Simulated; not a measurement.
Correlation energies from several functionals, in hartree. Species: Rf4+ [Rn] 5f14; Ga+ [Ar] 3d10 4s2. Method: non-relativistic Kohn-Sham, exchange-only LDA, spin-polarised, spherical densities, point nucleus; computed with a radial shooting solver on a logarithmic mesh with Libxc functionals. Every spin shell is full or empty, so the densities are truly spherical. Functionals are evaluated on that one density, not self-consistently.

| functional | Rf4+ | Ga+ |
|---|---|---|
| PW92 | -11.042 | -2.7120 |
| VWN5 | -11.085 | -2.7247 |
| PZ | -11.056 | -2.7081 |
| Wigner | -5.4700 | -1.5953 |
| PBE | -6.6505 | -1.4290 |
| LYP | -5.6488 | -1.4564 |
| P86 | -7.4358 | -1.6260 |
| PW91 | -7.1152 | -1.5532 |
| AM05 | -10.469 | -2.4983 |
| TPSS | -6.6471 | -1.4332 |
| revTPSS | -6.6902 | -1.4563 |
| SCAN | -6.7086 | -1.4496 |
| r2SCAN | -6.7079 | -1.4592 |
| B95 | -8.3538 | -1.7196 |
| Tao-Mo | -6.5349 | -1.3643 |

Of two timed runs behind this, the shorter took 0.27 s of wall time and the longer 0.49 s, on one thread (processor not recorded).
